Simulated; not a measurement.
Reactions of `[AlH2][CH2]Cl`.

Program: an electronic-structure code. Geometries: PBE0-D4/def2-TZVP. ΔE: electronic, gas phase. CCSD(T)/CBS is the MP2 limit (def2-TZVPP, def2-QZVPP) plus CCSD(T) − MP2 in def2-TZVPP, frozen cores. This one scheme is used for every species. Double bonds are as drawn, so ΔE can hold a change between cis and trans. DFT in def2-TZVPP. For Ge outer-core shells are correlated without core-valence functions, which leaves a few kJ/mol of doubt a bond. Scalar relativity is left out up to krypton. Each species was taken in one conformer, which may not be the lowest. Close contacts that the SMILES don't draw, and that count in the energies: Cl···Al 2.53 Å in `[AlH2][CH2]C(Cl)Cl`.

```
                                                              reaction  CCSD(T)/CBS(def2) (kcal/mol)
                  `[AlH2][CH2]Cl` + `N=CO` → `O/C=N/[CH2][AlH2]` + HCl                             ?
                 `[AlH2][CH2]Cl` + `F[SiH3]` → `F[SiH2][AlH2]` + `CCl`                             ?
                     `[AlH2][CH2]Cl` + `C=CF` → `C=C(F)CCl` + `[AlH3]`                           4.2
  `[AlH2][CH2]Cl` + `N[SiH2][SiH3]` → `[AlH2][NH][SiH2][SiH3]` + `CCl`                         -28.9
                           `[AlH2][CH2]Cl` + H–F → `[F][AlH2]` + `CCl`                         -47.4
                   `[AlH2][CH2]Cl` + `N=CS` → `[AlH2]/[N]=C\S` + `CCl`                         -24.3
           `[AlH2][CH2]Cl` + `CC(C)(C)O` → `CC(C)(C)[O][AlH2]` + `CCl`                         -35.4
                `[AlH2][CH2]Cl` + `ClCCl` → `[AlH2][CH2]C(Cl)Cl` + HCl                         -15.9
            `[AlH2][CH2]Cl` + `C[SiH2]N` → `C[SiH2][NH][AlH2]` + `CCl`                         -29.0
`[AlH2][CH2]Cl` + `[OH][GeH2][F]` → `[OH][GeH]([F])[CH2]Cl` + `[AlH3]`                             ?
```

Fill in the missing values. (Estimate.)

Computed: `[AlH2][CH2]Cl` + `N=CO` → `O/C=N/[CH2][AlH2]` + HCl: +1.2 kcal/mol; `[AlH2][CH2]Cl` + `F[SiH3]` → `F[SiH2][AlH2]` + `CCl`: +0.3 kcal/mol; `[AlH2][CH2]Cl` + `[OH][GeH2][F]` → `[OH][GeH]([F])[CH2]Cl` + `[AlH3]`: +1.2 kcal/mol.

Largest T1 diagnostic: 0.015, for `[AlH2]/[N]=C\S`.

Wall-clock times of runs on species here (2 to 17 atoms): PBE0-D4/def2-TZVPP single point (24 runs), 0.15 to 12 s each on 2 to 4 threads, plus one NVIDIA H100 GPU for one of the runs; PBE0-D4/def2-TZVP relaxation (24 runs), 0.65 s to 2.8 min each on 2 to 4 threads, plus one NVIDIA H100 GPU for one of the runs; CCSD(T)/def2-TZVPP single point (24 runs), 0.25 s to 17 min each on 2 to 4 threads, plus one NVIDIA H100 GPU for 3 of the runs; PBE0-D4/def2-TZVP vibrational analysis (15 runs), 1.2 s to 6.2 min each on 2 to 4 threads. They ran on various AMD EPYC, Arm Neoverse and Intel Xeon processors (where recorded). Some hosts and some GPUs were shared, so the times are rough. The program was a development build.
